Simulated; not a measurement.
Results of a calculation; reference values are marked as such.
Kinetic energies: the exact non-interacting value of the Kohn-Sham orbitals and orbital-free approximations, as 100 (|E| - |E exact|)/|E exact|, negative where the magnitude is too small. Species: Rg [Rn] 5f14 6d10 7s1; B+ [He] 2s2; Re [Xe] 4f14 5d5 6s2. Code: a radial shooting solver on a logarithmic mesh with Libxc functionals. Model: non-relativistic Kohn-Sham, LDA (Slater exchange, Perdew-Wang correlation), spin-polarised, spherical densities, point nucleus. Every spin shell is full or empty, so the densities are truly spherical. Functionals are evaluated on that one density, not self-consistently.

functional            Rg       B+       Re
exact (hartree)  40060.0  23.8770  15774.7
Thomas-Fermi       -4.14   -10.39    -4.75
von Weizsacker    -68.33    -8.33   -63.82
TF + vW/9          -0.62    -0.20    -0.73
TF + vW/5          +2.19    +7.94    +2.49
LC94               +0.04    -0.20    -0.02
revAPBEK           +0.17    +0.62    +0.15
Perdew 92          -0.62    -0.18    -0.72
Thakkar            -0.86    +0.02    -0.80
Pearson            -0.74    -4.41    -0.89
LKT               +14.07   +52.67   +16.26
PG1               +10.93   +45.33   +12.68
DePristo-Kress     -0.20    -1.63    -0.23
Ernzerhof          -0.45    +1.81    -0.51

Time and hardware: 3 timed runs behind this needed 0.09 to 0.41 s of wall time each, on one thread (processor not recorded).
